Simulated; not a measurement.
The numbers below are computed, except where a source is named.
Neutral americium, configuration [Rn] 5f7 7s2.

Level of theory: non-relativistic Kohn-Sham, exchange-only PBE, spin-polarised, spherical densities, point nucleus; open shells are filled with parallel spins first (spin-orbit coupling, left out, can overturn this in heavy ions); relativity is left out, which matters for an element this heavy (a radial shooting solver on a logarithmic mesh with Libxc functionals).

Energy parts (eV):
total: -753601.86
kinetic: 753601.86
electron-nucleus: -1788363.14
Hartree: 293492.24
exchange: -12332.82

Orbitals (lengths in bohr, moments of r in powers of bohr; <r^-3> diverges for s and p1/2):
orbital  occ.  eigenvalue (eV)       <r^4>      <r^2>  <r^-3>      <r>
1s up       1        -107380.4   2.880e-07  0.0003383       -  0.01591
1s down     1        -107380.4   2.880e-07  0.0003383       -  0.01591
2s up       1        -18740.61  0.00004482   0.005182       -  0.06652
2s down     1        -18740.55  0.00004482   0.005182       -  0.06652
2p up       3        -18151.76  0.00002773   0.003801   31110  0.05607
2p down     3        -18151.73  0.00002773   0.003801   31110  0.05607
3s up       1        -4767.552    0.001428    0.03107       -   0.1652
3s down     1        -4766.462    0.001427    0.03107       -   0.1652
3p up       3        -4477.442    0.001234    0.02830    7090   0.1565
3p down     3        -4476.443    0.001234    0.02830    7091   0.1565
3d up       5        -3935.386   0.0007822    0.02134    1295   0.1355
3d down     5        -3934.658   0.0007819    0.02134    1295   0.1354
4s up       1        -1217.587     0.02700     0.1382       -   0.3506
4s down     1        -1217.173     0.02696     0.1381       -   0.3506
4p up       3        -1082.186     0.02758     0.1382    1858   0.3494
4p down     3        -1081.740     0.02753     0.1381    1858   0.3494
4d up       5        -829.3403     0.02819     0.1361   313.0   0.3444
4d down     5        -828.7990     0.02812     0.1360   312.9   0.3443
4f up       7        -477.8383     0.02753     0.1257   82.00   0.3287
4f down     7        -476.9773     0.02741     0.1255   81.99   0.3286
5s up       1        -263.3831      0.4647     0.5768       -   0.7189
5s down     1        -259.3804      0.4589     0.5731       -   0.7165
5p up       3        -210.0355      0.5588     0.6268   451.9   0.7478
5p down     3        -205.8168      0.5515     0.6224   457.3   0.7451
5d up       5        -116.3416      0.9008     0.7746   63.66   0.8265
5d down     5        -111.7011      0.8930     0.7695   64.57   0.8234
6s up       1         -36.0737       12.52      2.936       -    1.621
6s down     1         -32.7254       13.94      3.082       -    1.659
6p up       3         -21.4484       21.99      3.800   68.33    1.836
6p down     3         -18.8251       25.77      4.081   61.24    1.900
5f up       7          -9.8927       6.397      1.732   8.568    1.193
5f down     0          -5.3189       9.788      1.974   8.223    1.253
7s up       1          -2.7801        1136      26.52       -    4.822
7s down     1          -2.5502        1382      29.20       -    5.057

The highest occupied level is 7s down at -2.550 eV. The configuration is held as typed, so some empty levels lie below it. Summed over all electrons, <r^2> = 114.8 bohr^2, which gives a Langevin (diamagnetic) susceptibility term of -90.9 x 10^-6 cm^3/mol. Virial ratio -V/T = 2.00000. The density falls to 0.001 e/bohr^3 at r = 5.48 bohr. Spin moment in Bohr magnetons: 7. The spin density at the nucleus is 0.912 e/bohr^3 (1s 0.005, 2s -0.404, 3s -1.079, 4s 0.187, 5s -5.287, 6s 6.611, 7s 0.880).

The calculation behind this took 0.24 s on one thread (processor not recorded).
